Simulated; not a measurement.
Species: Cr XXI. Configuration: 1s1.5 2s2 3d0.5 (fractional occupations, a model configuration). Calculated with a radial shooting solver on a logarithmic mesh with Libxc functionals: non-relativistic Kohn-Sham, PBEsol, spin-polarised, spherical densities, point nucleus; open shells are filled with parallel spins first.

Normalised radial functions P(r) = r R(r), r in bohr:

```
   r/bohr * 1s down, o 3d up (the largest magnitude, 3.57, reaches the edge; | marks zero, & curves that meet)
 0.003946 o            *
 0.004897 o               *
 0.006029 o                  *
 0.007483 o                     *
 0.009213 o                         *
  0.01143 o                              *
  0.01408 o                                   *
  0.01733 o                                        *
  0.02151 o                                             *
  0.02649 o                                                 *
  0.03287 o                                                     *
  0.04047 o                                                      *
  0.05023 |o                                                    *
  0.06185 |o                                                 *
  0.07676 | o                                         *
   0.0945 |  o                                *
   0.1164 |   o                     *
   0.1444 |      o         *
   0.1778 |         &
   0.2207 |   *         o
   0.2717 | *               o
   0.3372 *                     o
   0.4151 *                      o
   0.5152 *                     o
   0.6344 *                o
    0.781 *           o
   0.9694 *     o
    1.193 * o
    1.481 *o
```

1s down: eigenvalue -7146.4 eV, 0 radial nodes, <r> = 0.0634 bohr, 90 % of the charge inside 0.113 bohr. 3d up: eigenvalue -650.18 eV, 0 radial nodes, <r> = 0.492 bohr, 90 % of the charge inside 0.744 bohr.

Run time: the calculation behind this took 0.05 s on one thread of Arm Neoverse V2. The host was shared with other jobs, which can slow a run.
